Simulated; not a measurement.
Q: Mt, configuration [Rn] 5f14 6d(up 5, down 2) 7s2 (a chosen configuration; the ground configuration is not known). Method: non-relativistic Kohn-Sham, r2SCAN, spin-polarised, spherical densities, point nucleus; meta-GGA in the generalised Kohn-Sham scheme; relativity is left out, which matters for an element this heavy; computed with a radial shooting solver on a logarithmic mesh with Libxc functionals. Some entries of the table are withheld. Estimate them.

| orbital | occ. | eigenvalue (hartree) | r(max) (bohr) |
|---|---|---|---|
| 1s down | 1 | -5254.347 | 0.009207 |
| 1s up | 1 | -5254.347 | 0.009207 |
| 2s up | 1 | -944.7852 | 0.04957 |
| 2s down | 1 | -944.7784 | 0.04957 |
| 2p up | 3 | -918.9281 | 0.03830 |
| 2p down | 3 | -918.9232 | 0.03830 |
| 3s up | 1 | -252.5288 | 0.1325 |
| 3s down | 1 | -252.5273 | 0.1325 |
| 3p up | 3 | -239.4302 | 0.1238 |
| 3p down | 3 | -239.4289 | 0.1238 |
| 3d up | 5 | -214.9691 | 0.09590 |
| 3d down | 5 | -214.9656 | 0.09590 |
| 4s up | 1 | -70.20283 | 0.2826 |
| 4s down | 1 | -70.20127 | 0.2826 |
| 4p up | 3 | -63.77433 | 0.2782 |
| 4p down | 3 | -63.77205 | 0.2782 |
| 4d up | 5 | -51.71404 | 0.2643 |
| 4d down | 5 | -51.71016 | 0.2643 |
| 4f up | 7 | -34.79109 | 0.2177 |
| 4f down | 7 | -34.78704 | 0.2177 |
| 5s up | 1 | -16.73731 | 0.5571 |
| 5s down | 1 | -16.72968 | 0.5572 |
| 5p up | 3 | -13.95158 | 0.5666 |
| 5p down | 3 | -13.94420 | 0.5667 |
| 5d up | 5 | -8.91479 | 0.5872 |
| 5d down | 5 | -8.90704 | 0.5873 |
| 5f up | 7 | -2.57918 | 0.6338 |
| 6s up | 1 | -2.57859 | 1.147 |
| 5f down | 7 | -2.56618 | 0.6338 |
| 6s down | 1 | -2.51585 | 1.143 |
| 6p up | 3 | -1.70686 | (1) |
| 6p down | 3 | -1.63508 | (2) |
| 6d up | 5 | -0.38861 | (3) |
| 6d down | 2 | -0.30892 | (4) |
| 7s up | 1 | (5) | 2.937 |
| 7s down | 1 | (6) | 3.097 |

A: 
(1) 6p up r(max) (bohr): 1.227
(2) 6p down r(max) (bohr): 1.222
(3) 6d up r(max) (bohr): 1.497
(4) 6d down r(max) (bohr): 1.487
(5) 7s up eigenvalue (hartree): -0.18607
(6) 7s down eigenvalue (hartree): -0.16538

Timing: the calculation behind this needed 0.39 s of wall time on one thread (processor not recorded).
